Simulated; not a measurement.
Results of a calculation; reference values are marked as such.
The dubnium ion Db4+, 101 electrons, occupied as [Hg] 5f14 6p5.5 6d1 6f0.5 (fractional occupations, a model configuration). Level of theory: Dirac Kohn-Sham, PBE, spin-unpolarised, spherical densities, point nucleus; open shells are shared between the two j in proportion to 2j + 1 (a radial shooting solver on a logarithmic mesh with Libxc functionals).

Unscreened Slater integrals over Kohn-Sham orbitals (cm^-1). Large and small components are both included.

integral          value
F0(6f7/2,6f7/2)   54964
F2(6f7/2,6f7/2)   30042
F4(6f7/2,6f7/2)   20131
F6(6f7/2,6f7/2)   14927
F0(6f7/2,6f5/2)   55289
F2(6f7/2,6f5/2)   30195
F4(6f7/2,6f5/2)   20217
G2(6f7/2,6f5/2)   30184
G4(6f7/2,6f5/2)   20213
G6(6f7/2,6f5/2)   14981
F0(6f7/2,6d5/2)   66186
F2(6f7/2,6d5/2)   25878
F4(6f7/2,6d5/2)   14721
G1(6f7/2,6d5/2)   22104
G3(6f7/2,6d5/2)   13933
G5(6f7/2,6d5/2)   10003
F0(6f7/2,6d3/2)   66600
F2(6f7/2,6d3/2)   24766
G3(6f7/2,6d3/2)   12423
G5(6f7/2,6d3/2)  8948.5
F0(6f5/2,6f5/2)   55624
F2(6f5/2,6f5/2)   30365
F4(6f5/2,6f5/2)   20317
F0(6f5/2,6d5/2)   66903
F2(6f5/2,6d5/2)   26597
F4(6f5/2,6d5/2)   15276
G1(6f5/2,6d5/2)   23499
G3(6f5/2,6d5/2)   14740
G5(6f5/2,6d5/2)   10556
F0(6f5/2,6d3/2)   67333
F2(6f5/2,6d3/2)   25487
G1(6f5/2,6d3/2)   20942
G3(6f5/2,6d3/2)   13214
F0(6d5/2,6d5/2)  101200
F2(6d5/2,6d5/2)   55002
F4(6d5/2,6d5/2)   37135
F0(6d5/2,6d3/2)  103420
F2(6d5/2,6d3/2)   56046
G2(6d5/2,6d3/2)   55852
G4(6d5/2,6d3/2)   37714
F0(6d3/2,6d3/2)  105860
F2(6d3/2,6d3/2)   57441

Time and hardware: the run behind this took 0.34 s (wall time) on one thread (processor not recorded).
